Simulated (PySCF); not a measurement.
ECD: `InChI=1S/C5H8OSe/c1-7(6)5-3-2-4-5/h2-3,5H,4H2,1H3/t5-,7-/m1/s1`

Molfile (atoms numbered from 1):
```
C5H8OSe
     RDKit          3D

 15 15  0  0  0  0  0  0  0  0999 V2000
    1.7128    0.9299   -0.6126 C   0  0  0  0  0  0  0  0  0  0  0  0
    0.7232   -0.3455   -1.7376 Se  0  0  0  0  0  4  0  0  0  0  0  0
    1.4465   -1.7451   -1.4494 O   0  0  0  0  0  0  0  0  0  0  0  0
   -0.9317   -0.4162   -0.6096 C   0  0  2  0  0  0  0  0  0  0  0  0
   -1.2853    0.8179    0.1550 C   0  0  0  0  0  0  0  0  0  0  0  0
   -1.0875    0.2462    1.3415 C   0  0  0  0  0  0  0  0  0  0  0  0
   -0.7137   -1.0910    0.7633 C   0  0  0  0  0  0  0  0  0  0  0  0
    2.7290    0.9643   -1.0009 H   0  0  0  0  0  0  0  0  0  0  0  0
    1.2509    1.9093   -0.6660 H   0  0  0  0  0  0  0  0  0  0  0  0
    1.7200    0.5557    0.4089 H   0  0  0  0  0  0  0  0  0  0  0  0
   -1.7041   -0.8527   -1.2471 H   0  0  0  0  0  0  0  0  0  0  0  0
   -1.5926    1.7940   -0.1740 H   0  0  0  0  0  0  0  0  0  0  0  0
   -1.1744    0.5773    2.3598 H   0  0  0  0  0  0  0  0  0  0  0  0
   -1.4024   -1.9046    0.9847 H   0  0  0  0  0  0  0  0  0  0  0  0
    0.3051   -1.4314    0.9451 H   0  0  0  0  0  0  0  0  0  0  0  0
  2  1  1  1
  2  3  2  0
  2  4  1  0
  4  5  1  0
  5  6  2  0
  6  7  1  0
  7  4  1  0
  1  8  1  0
  1  9  1  0
  1 10  1  0
  4 11  1  6
  5 12  1  0
  6 13  1  0
  7 14  1  0
  7 15  1  0
M  END
```

The calculation used TDDFT LC-wPBE/def2-SVPD circular dichroism and optical rotation, one conformer, gas phase (PySCF). Geometry: GFN2-xTB.

The molecule is flexible and this is one conformer; a measurement averages over conformers. The calculation is non-relativistic, which matters for the atoms heavier than Zn.

Problem. Assign R or S to each stereocentre.

Solution. Se2 R, C4 S.

Problem. Which excitations and rotatory strengths does the calculation give?

Solution. Rotatory strengths R in 10⁻⁴⁰ esu² cm², velocity form and length form (origin at the centre of mass); f in length form.
```tsv
state	E (eV)	λ (nm)	f	R (velocity)	R (length)	main
1	5.57	223	0.015	+12.7	+13.2	HOMO→LUMO+2 0.34, HOMO→LUMO+1 0.17
2	5.78	215	0.091	-23.3	-22.1	HOMO→LUMO 0.28, HOMO→LUMO+1 0.17
3	6.31	197	0.127	+3.9	+2.6	HOMO→LUMO 0.46, HOMO→LUMO+1 0.19
4	6.40	194	0.0006	-3.1	-4.0	HOMO−1→LUMO+2 0.45, HOMO−1→LUMO+8 0.18
5	6.75	184	0.048	-53.7	-55.8	HOMO−1→LUMO 0.41, HOMO−1→LUMO+1 0.10
6	7.06	176	0.004	-6.1	-5.9	HOMO→LUMO+3 0.41, HOMO−1→LUMO+1 0.11
7	7.34	169	0.062	+30.1	+31.8	HOMO−2→LUMO 0.17, HOMO→LUMO+3 0.16
8	7.48	166	0.046	+27.7	+25.5	HOMO→LUMO+4 0.24, HOMO−1→LUMO+1 0.14
9	7.56	164	0.028	+24.0	+25.6	HOMO→LUMO+5 0.22, HOMO→LUMO+4 0.18
10	7.61	163	0.012	+22.3	+23.6	HOMO→LUMO+1 0.18, HOMO→LUMO+5 0.15
11	7.86	158	0.028	+10.6	+6.4	HOMO−4→LUMO 0.13, HOMO→LUMO+6 0.11
12	7.89	157	0.035	-50.5	-47.2	HOMO−4→LUMO 0.16, HOMO→LUMO+6 0.14
13	8.10	153	0.023	-0.1	-0.1	HOMO→LUMO+10 0.15, HOMO→LUMO+7 0.14
14	8.13	152	0.028	+12.5	+13.8	HOMO−1→LUMO+4 0.16, HOMO→LUMO+8 0.14
15	8.22	151	0.043	+30.2	+28.7	HOMO−1→LUMO+3 0.19, HOMO→LUMO+5 0.12
16	8.36	148	0.046	-47.6	-46.7	HOMO−1→LUMO+5 0.24, HOMO→LUMO+7 0.16
```

Among the states computed, the strongest CD band (largest |R|) is state 5. The largest dissymmetry factor in size, g = 4R/(D+G), with D and G the electric and magnetic dipole strengths, is -0.11 for state 4 (velocity form, f = 0.0003), among bands with |R| over 0.5. The mirror image has the same energies and oscillator strengths and all R with the opposite sign.

Run time: a run of the PySCF calculation behind this (15 atoms in its input) needed 2.1 min of wall time on one thread of Arm Neoverse V1, with a peak memory of 0.99 GiB. The host was shared with other jobs, which can slow a run.
